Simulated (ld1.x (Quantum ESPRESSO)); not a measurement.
**An odd input for ld1.x (Quantum ESPRESSO) 7.5 (gold)**

Command:

```bash
ld1.x < Au.in > Au.out
```

Input:

```
&input
   title='Au', zed=79., rel=1, dft='PBE', iswitch=3,
   config='[Xe] 4f14 5d10 6s0.5 6p0.5',
   nld=4, rlderiv=3.20, eminld=-8.0, emaxld=5.0, deld=0.04
 /
 &inputp
   pseudotype=2, tm=.true., lloc=2,
   nlcc=.true., rcore=0.70,
   file_pseudopw='Au.UPF', file_wfcaegen='ae.wfc', file_wfcncgen='nc.wfc', file_beta='beta', file_chi='chi'
 /
4
6S  1  0   0.50   0.00  2.20  2.20  0.0
6P  2  1   0.50   0.00  2.95  2.95  0.0
4F  4  3  14.00   0.00  0.65  0.65  0.0
5D  3  2  10.00   0.30  1.55  1.55  0.0
 &test
   configts(1)='4f14 5d10 6s0.5 6p0.5'
 /
```

This is an input that runs to its end, with one change: an energy typed for the occupied state 5D. The unchanged file is no sound one. A Bessel basis up to 400 Ry misses an occupied level by 1.67 Ry, so cutoffs were not judged. Note: ghost states, extra bound levels that the all-electron valence spectrum of the same l lacks: s at -67.6 eV, p at -12.7 eV (other channels not judged).

Question: How does the run end?

Answer: The program refuses the input: "ld1_readin: unbound states must be empty".

```
Program LD1 v.7.5

 %%%%%%%%%%%%%%%%%%%%%%%%%%%%%%%%%%%%%%%%%%%%%%%%%%%%%%%%%%%%%%%%%%%%%%%%%%%%%%
     Error in routine ld1_readin (1):
     unbound states must be empty
 %%%%%%%%%%%%%%%%%%%%%%%%%%%%%%%%%%%%%%%%%%%%%%%%%%%%%%%%%%%%%%%%%%%%%%%%%%%%%%

     stopping ...
```
